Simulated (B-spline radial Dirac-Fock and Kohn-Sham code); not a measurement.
**Bh⁷⁺: N7-O45O45 lines in intermediate coupling**

System: Bh⁷⁺, configuration [Rn] 5f14 (predicted ground configuration).

Calculated with a B-spline atomic structure program, using relaxed Dirac-Fock hole states (ΔSCF) with Breit and QED corrections and a finite nucleus. The two-hole levels come from diagonalising the Coulomb interaction among the jj configurations; intensities are independent-particle Coulomb rates. Kinetic energies are from the vacuum level. Correlation energy is missing from these numbers.

```tsv
kinetic energy (eV)	J	leading jj holes (weight)	leading LS term (weight)	intensity (%)
206.3	0	O4O4 (0.99)	¹S0 (0.50)	1.4
213.2	2	O4O4 (0.99)	³F2 (0.61)	2.8
232.7	4	O4O5 (0.99)	¹G4 (0.86)	45.1
233.3	1	O4O5 (1.00)	³P1 (1.00)	1.1
234.4	2	O4O5 (0.99)	³P2 (0.51)	6.5
237.1	3	O4O5 (1.00)	³F3 (1.00)	7.6
251.0	0	O5O5 (0.99)	³P0 (0.50)	0.1
256.5	2	O5O5 (1.00)	¹D2 (0.49)	11.5
258.9	4	O5O5 (0.99)	³F4 (0.86)	24.0
```

The strongest line, by its leading LS label ¹G4, lies at 232.7 eV. The mean weight of the leading component is 0.99 in jj and 0.70 in LS coupling, so jj labels describe these levels better.
